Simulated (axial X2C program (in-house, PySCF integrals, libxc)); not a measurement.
**Spin–orbit effects down a group: molecules with Mg (ions), CCSD(T)**

Calculated with an in-house relativistic program for diatomic molecules, spin-free (one-electron X2C) or two-component (2c: spin–orbit coupling with atomic mean-field Coulomb and Gaunt terms, which also bring small scalar terms), in Dyall basis sets with cores contracted in-house; open shells are unrestricted.

Basis sets: At dyall-cv3z, Br dyall-cv3z, Cl dyall-av3z, F dyall-av3z, I dyall-cv3z, Mg dyall-cv3z. Frozen shells (counts by l): MgF⁺ Mg 2s1p, F 1s, 8 electrons correlated; MgCl⁺ Cl 2s1p, Mg 2s1p, 8 electrons correlated; MgBr⁺ Br 3s2p1d, Mg 2s1p, 8 electrons correlated; MgI⁺ I 4s3p2d, Mg 2s1p, 8 electrons correlated; MgAt⁺ At 5s4p3d1f, Mg 2s1p, 8 electrons correlated. Coupled cluster in natural virtuals with an MP2 remainder. Where the outer core of a metal is frozen, bonds come out longer and ionisation energies lower.

```json
{"molecule": "MgF⁺", "spin-free state": "M_S = 0, Λ = 0", "Re (Å)": "1.701", "ωe (cm⁻¹)": "832.4", "De (eV)": "4.42", "2c state": "Ω = 0", "Re 2c (Å)": "1.701", "ωe 2c (cm⁻¹)": "832.2", "De 2c (eV)": "4.41"}
{"molecule": "MgCl⁺", "spin-free state": "M_S = 0, Λ = 0", "Re (Å)": "2.118", "ωe (cm⁻¹)": "555.9", "De (eV)": "3.18", "2c state": "Ω = 0", "Re 2c (Å)": "2.119", "ωe 2c (cm⁻¹)": "555.7", "De 2c (eV)": "3.15"}
{"molecule": "MgBr⁺", "spin-free state": "M_S = 0, Λ = 0", "Re (Å)": "2.260", "ωe (cm⁻¹)": "450.7", "De (eV)": "2.77", "2c state": "Ω = 0", "Re 2c (Å)": "2.261", "ωe 2c (cm⁻¹)": "449.5", "De 2c (eV)": "2.63"}
{"molecule": "MgI⁺", "spin-free state": "M_S = 0, Λ = 0", "Re (Å)": "2.472", "ωe (cm⁻¹)": "382.5", "De (eV)": "2.35", "2c state": "Ω = 0", "Re 2c (Å)": "2.478", "ωe 2c (cm⁻¹)": "375.4", "De 2c (eV)": "2.09"}
{"molecule": "MgAt⁺", "spin-free state": "M_S = 0, Λ = 0", "Re (Å)": "2.557", "ωe (cm⁻¹)": "348.5", "De (eV)": "2.19", "2c state": "Ω = 0", "Re 2c (Å)": "2.615", "ωe 2c (cm⁻¹)": "299.4", "De 2c (eV)": "1.63"}
```

Work out the shifts from the spin-free to the two-component result.



```json
{"molecule": "MgF⁺", "2c state": "Ω = 0", "ΔRe (Å)": "0.000", "Δωe (cm⁻¹)": "-0.2", "ΔDe (eV)": "-0.01"}
{"molecule": "MgCl⁺", "2c state": "Ω = 0", "ΔRe (Å)": "0.001", "Δωe (cm⁻¹)": "-0.2", "ΔDe (eV)": "-0.03"}
{"molecule": "MgBr⁺", "2c state": "Ω = 0", "ΔRe (Å)": "0.001", "Δωe (cm⁻¹)": "-1.2", "ΔDe (eV)": "-0.14"}
{"molecule": "MgI⁺", "2c state": "Ω = 0", "ΔRe (Å)": "0.006", "Δωe (cm⁻¹)": "-7.1", "ΔDe (eV)": "-0.26"}
{"molecule": "MgAt⁺", "2c state": "Ω = 0", "ΔRe (Å)": "0.058", "Δωe (cm⁻¹)": "-49.1", "ΔDe (eV)": "-0.56"}
```

Shifts of one unit in the last digit are rounding.

Fragments in 2c: Mg+ + F, Cl + Mg+, Br + Mg+, I + Mg+, At + Mg+. Each entry is the lowest single determinant of a limited PBE0 search at one distance. De goes to single-determinant-based atoms at the same level (for ions the charge split of lowest energy) and is withheld (n/a) where an atom does not fit its ground term or J level. Main or longest-lived isotopes.

Cost: 10 timed runs behind this (inputs of 2 atoms) needed 8.2 to 20 s of wall time each (median 10 s), on one thread of Arm Neoverse V1 or Arm Neoverse V2. The hosts were shared, so the times are rough.
